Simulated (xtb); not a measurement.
xtb input:

```bash
xtb mol.xyz --gfn 1 --opt tight --chrg 1 --uhf 0
```
mol.xyz:
```
5

C     -0.60931432    -0.07150314    -0.00816678
C      0.60862331    -0.07740318     0.00545438
H     -1.68778849    -0.07517656    -0.02038983
H      1.68701490    -0.09152508     0.01735328
H      0.00491965     1.06013952     0.01931092
```

Which total energy does the run end on?

-5.19655 Eh (GFN1-xTB).

It need not be the lowest isomer of its formula.
